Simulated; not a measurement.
Isoelectronic series with 18 electrons, each ion in its NIST ground configuration. Calculated with a radial shooting solver on a logarithmic mesh with Libxc functionals: scalar-relativistic Kohn-Sham, BLYP, spin-polarised, spherical densities, finite nucleus; Fermi nuclear charge, rms radius of each element as measured or else 0.836 A^(1/3) + 0.57 fm. Total energies (hartree) and mean radii <r> (bohr):

ion    configuration  E (hartree)      3p      3s       2p       2s
Ar              [Ar]   -529.43587   1.669   1.405   0.3768   0.4144
Fe8+            [Ar]  -1252.23464  0.7596  0.7475   0.2351   0.2665
Se16+           [Ar]  -2301.23295  0.5039  0.5102   0.1701   0.1948
Mo24+           [Ar]  -3686.08897  0.3773  0.3862   0.1327   0.1524
Sn32+           [Ar]  -5420.60935  0.3011  0.3092   0.1084   0.1243
Ce40+           [Ar]   -7523.1440  0.2499  0.2564  0.09133   0.1042
Dy48+           [Ar]  -10017.5801  0.2130  0.2177  0.07860  0.08895
W56+            [Ar]  -12935.1417  0.1850  0.1879  0.06872  0.07691
Pb64+           [Ar]  -16316.6596  0.1630  0.1640  0.06081  0.06707
Th72+           [Ar]  -20216.0420  0.1452  0.1442  0.05432  0.05879
Cf80+           [Ar]  -24708.5843  0.1305  0.1274  0.04887  0.05163
Sg88+           [Ar]  -29897.5461  0.1181  0.1128  0.04423  0.04530

Time and hardware: 12 timed runs behind this needed 0.16 to 0.19 s of wall time each (median 0.17 s), on one thread (processor not recorded).
